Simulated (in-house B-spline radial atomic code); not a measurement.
# Ionising the plutonium ion Pu⁵⁺ with different functionals

Computed with a B-spline radial code for spherical atoms: scalar-relativistic (spin-free X2C) Hamiltonian, Fermi nucleus of rms radius 5.8948 fm, spin-polarised at highest spin, spherical fractional occupations for the functionals, and exact exchange of hybrids averaged over the configuration. The ionisation energy is the difference of two self-consistent energies, [Rn] 5f3 → [Xe] 4f14 5d10 5f3 6s2 6p5, without Breit or QED terms; ε is the level of the shell that loses the electron (its least bound occupied spin orbital). There is no spin-orbit coupling in this Hamiltonian.

```csv
method,rung,ΔSCF (eV),-ε(6p) (eV)
PBE0,global hybrid,80.86,76.19
B3LYP,global hybrid,?,?
TPSSh,global hybrid,80.84,75.16
BHandHLYP,global hybrid,?,?
r2SCAN0,global hybrid,81.18,76.59
B97-1,global hybrid,80.81,75.85
HSE06,range-separated hybrid,80.78,75.69
wB97X,range-separated hybrid,80.53,78.52
CAM-B3LYP,range-separated hybrid,80.85,77.65
LC-wPBE,range-separated hybrid,80.73,79.09
```

(1) What does B3LYP give?

(2) What does BHandHLYP give?

(3) Among the functionals, which spreads more, the ΔSCF values or the orbital energies?

(4) How do they compare with the NIST value?

Results:

(1) ΔSCF 80.89 eV, and -ε(6p) = 75.82 eV.

(2) ΔSCF 80.80 eV, and -ε(6p) = 77.84 eV.

(3) The orbital energies: ΔSCF values span about 0.65 eV and the orbital energies 3.93 eV; here energy differences depend much less on the functional than eigenvalues do.

(4) NIST lists 80 eV ± 4 (tabulated theory, ground level to ground level). Errors run from +0.53 to +1.18 eV; all lie within about twice that uncertainty, so the table can't rank the methods.

Run times: 10 timed runs behind this took 0.43 to 2.6 s of wall time each (median 0.58 s), on one thread (processor not recorded).
